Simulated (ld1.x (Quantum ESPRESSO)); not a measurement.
selenium: TM pseudisation with LDA (PZ), fully relativistic reference atom.

ld1.x (Quantum ESPRESSO) 7.5 was run on this input:

```
&input
   title='Se', zed=34., rel=2, dft='PZ', iswitch=3,
   config='[Ar] 3d10 4s2 4p3', rel_dist='average',
   nld=5, rlderiv=0.90, eminld=-18.0, emaxld=5.0, deld=0.04
 /
 &inputp
   pseudotype=2, tm=.true., lloc=0,
   nlcc=.true., new_core_ps=.true.,
   file_pseudopw='Se.UPF', file_wfcaegen='ae.wfc', file_wfcncgen='nc.wfc', file_beta='beta', file_chi='chi'
 /
3
3P  2  1   6.00   0.00  0.70  0.70  0.0
3D  3  2  10.00   0.00  0.80  0.80  0.0
3S  1  0   2.00   0.00  0.60  0.60  0.0
 &test
   configts(1)='3s2 3p6 3d10 4s2 4p3'
 /
```

Command:

```bash
ld1.x < Se.in > Se.out
```

Resulting log (shortened: banner, matrices, multipoles, cross overlaps and the repeated all-electron block are left out):

```
Program LD1 v.7.5
     --------------------------- All-electron run ----------------------------

     Se
     dirac relativistic calculation

     atomic number is 34.00
     dft =PZ   lsd =0 sic =0 latt =0  beta=0.20 tr2=1.0E-14
     Exchange-correlation= PZ
                           (   1   1   0   0   0   0   0)
     mesh =1211 r(mesh) =  99.34906 a.u. xmin = -7.00 dx = 0.01250
     1 Ry =  13.60569312 eV, c = 137.03599908

     n l j   nl                  e(Ry)          e(Ha)          e(eV)
     Spin orbit split results
     1 0 0.5 1S 1( 2.00)      -918.0121      -459.0060    -12490.1903
     2 0 0.5 2S 1( 2.00)      -118.6675       -59.3337     -1614.5533
     2 1 0.5 2P 1( 2.00)      -106.6433       -53.3216     -1450.9555
     2 1 1.5 2P 1( 4.00)      -103.5799       -51.7900     -1409.2770
     3 0 0.5 3S 1( 2.00)       -16.3979        -8.1989      -223.1044
     3 1 0.5 3P 1( 2.00)       -12.2848        -6.1424      -167.1426
     3 1 1.5 3P 1( 4.00)       -11.8521        -5.9261      -161.2566
     3 2 1.5 3D 1( 4.00)        -4.7333        -2.3666       -64.3996
     3 2 2.5 3D 1( 6.00)        -4.6673        -2.3337       -63.5020
     4 0 0.5 4S 1( 2.00)        -1.9900        -0.9950       -27.0751
     4 1 0.5 4P 1( 1.00)        -1.1682        -0.5841       -15.8948
     4 1 1.5 4P 1( 2.00)        -1.1348        -0.5674       -15.4391
     Averaged results
     1 0     1S 1( 2.00)      -918.0121      -459.0060    -12490.1903
     2 0     2S 1( 2.00)      -118.6675       -59.3337     -1614.5533
     2 1     2P 1( 6.00)      -104.6011       -52.3005     -1423.1698
     3 0     3S 1( 2.00)       -16.3979        -8.1989      -223.1044
     3 1     3P 1( 6.00)       -11.9963        -5.9982      -163.2186
     3 2     3D 1(10.00)        -4.6937        -2.3468       -63.8610
     4 0     4S 1( 2.00)        -1.9900        -0.9950       -27.0751
     4 1     4P 1( 3.00)        -1.1459        -0.5730       -15.5910

     final scf error:  3.2E-16 reached in  29 iterations

     Etot =   -4853.059418 Ry,   -2426.529709 Ha,  -66029.237151 eV

     Ekin =    4967.722138 Ry,    2483.861069 Ha,   67589.302931 eV
     Encl =  -11699.829023 Ry,   -5849.914512 Ha, -159184.283284 eV
     Eh   =    2047.789685 Ry,    1023.894842 Ha,   27861.598033 eV
     Exc  =    -168.742218 Ry,     -84.371109 Ha,   -2295.854832 eV

     normalization and overlap integrals

     s(1S/1S) =  1.000000  <r> =   0.0441  <r2> =    0.0026  r(max) =   0.0287
     s(2S/2S) =  1.000000  <r> =   0.1960  <r2> =    0.0454  r(max) =   0.1651
     s(2P/2P) =  1.000000  <r> =   0.1686  <r2> =    0.0349  r(max) =   0.1302
     s(2P/2P) =  1.000000  <r> =   0.1724  <r2> =    0.0364  r(max) =   0.1335
     s(3S/3S) =  1.000000  <r> =   0.5750  <r2> =    0.3811  r(max) =   0.5021
     s(3P/3P) =  1.000000  <r> =   0.5831  <r2> =    0.3993  r(max) =   0.4959
     s(3P/3P) =  1.000000  <r> =   0.5937  <r2> =    0.4139  r(max) =   0.5021
     s(3D/3D) =  1.000000  <r> =   0.6278  <r2> =    0.4931  r(max) =   0.4487
     s(3D/3D) =  1.000000  <r> =   0.6321  <r2> =    0.5000  r(max) =   0.4544
     s(4S/4S) =  1.000000  <r> =   1.7399  <r2> =    3.4610  r(max) =   1.4898
     s(4P/4P) =  1.000000  <r> =   2.0888  <r2> =    5.0581  r(max) =   1.7309
     s(4P/4P) =  1.000000  <r> =   2.1268  <r2> =    5.2422  r(max) =   1.7527

     ------------------------ End of All-electron run ------------------------

     --------------------- Generating NC pseudopotential ---------------------

      Generating local pot.: lloc=0, matching radius rcloc =   0.6000

      Computing core charge for nlcc:

       r > 0.26 : true rho core
      Core charge pseudized with two Bessel functions
      Integrated core pseudo-charge :  12.94

     Fully relativistic calculation: |psi|^2

     Wfc 3P LC norm =  0.99934479 SC norm =  0.00065224 missing  0.00000297

     Wfc 3P LC norm =  0.99936304 SC norm =  0.00062019 missing  0.00001677

     Wfc 3D LC norm =  0.99948597 SC norm =  0.00051378 missing  0.00000025

     Wfc 3D LC norm =  0.99949117 SC norm =  0.00047938 missing  0.00002945

      Wfc   3P  rcut= 0.704  Using Troullier-Martins method

      Wfc   3P  rcut= 0.704  Using Troullier-Martins method

      Wfc   3D  rcut= 0.797  Using Troullier-Martins method

      Wfc   3D  rcut= 0.797  Using Troullier-Martins method

     ------------------- End of pseudopotential generation -------------------

     Computing logarithmic derivative in   0.89799
     Computing logarithmic derivative in   0.89799
     Computing the partial wave expansion
       no projector for channel:   0
     R is outside the sphere for l=    1 j= 0.50
     R is outside the sphere for l=    1 j= 1.50
     R is outside the sphere for l=    2 j= 1.50
     R is outside the sphere for l=    2 j= 2.50

     ---------------------- Testing the pseudopotential ----------------------

     Se
     dirac relativistic calculation

     atomic number is 34.00   valence charge is 24.00
     dft =PZ   lsd =0 sic =0 latt =0  beta=0.20 tr2=1.0E-14
     mesh =1211 r(mesh) =  99.34906 xmin = -7.00 dx = 0.01250

     n l  j  nl             e AE (Ry)       e PS (Ry)    De AE-PS (Ry)
     1 0 0.5 3S   1( 2.00)      -16.39787      -16.39856        0.00069
     2 1 0.5 3P   1( 2.00)      -12.28476      -12.28482        0.00006
     2 1 1.5 3P   1( 4.00)      -11.85214      -11.85260        0.00046
     3 2 1.5 3D   1( 4.00)       -4.73328       -4.73317       -0.00011
     3 2 2.5 3D   1( 6.00)       -4.66731       -4.66751        0.00020
     2 0 0.5 4S   1( 2.00)       -1.98998       -2.00944        0.01946  !
     3 1 0.5 4P   1( 1.00)       -1.16825       -1.17258        0.00434
     3 1 1.5 4P   1( 2.00)       -1.13475       -1.13930        0.00455

     eps = 6.4E-15  iter = 17

     Etot =   -4853.059418 Ry,   -2426.529709 Ha,  -66029.237151 eV
     Etotps =  -802.679894 Ry,    -401.339947 Ha,  -10921.016320 eV

     Ekin =     462.036897 Ry,     231.018448 Ha,    6286.332228 eV
     Encl =   -1537.987771 Ry,    -768.993886 Ha,  -20925.389644 eV
     Ehrt =     598.181368 Ry,     299.090684 Ha,    8138.672130 eV
     Ecxc =    -124.175650 Ry,     -62.087825 Ha,   -1689.495792 eV
     (Ecc =     -60.296488 Ry,     -30.148244 Ha,    -820.375517 eV)
     Epseu=    -200.734738 Ry,    -100.367369 Ha,   -2731.135242 eV

     ---------------------- End of pseudopotential test ----------------------
```

A Bessel basis up to 400 Ry misses an occupied level by 0.17 Ry, so cutoffs and ghosts were not judged. ld1.x takes every shell without a wave as core, so the model core holds the 4p, 4s electrons as well and exchange and correlation see them twice. This cancels in the reference configuration, but the file is broken for other ones, and its errors say nothing about a proper core correction.

Generation and configuration tests took about 2 s on one core of a shared server CPU.
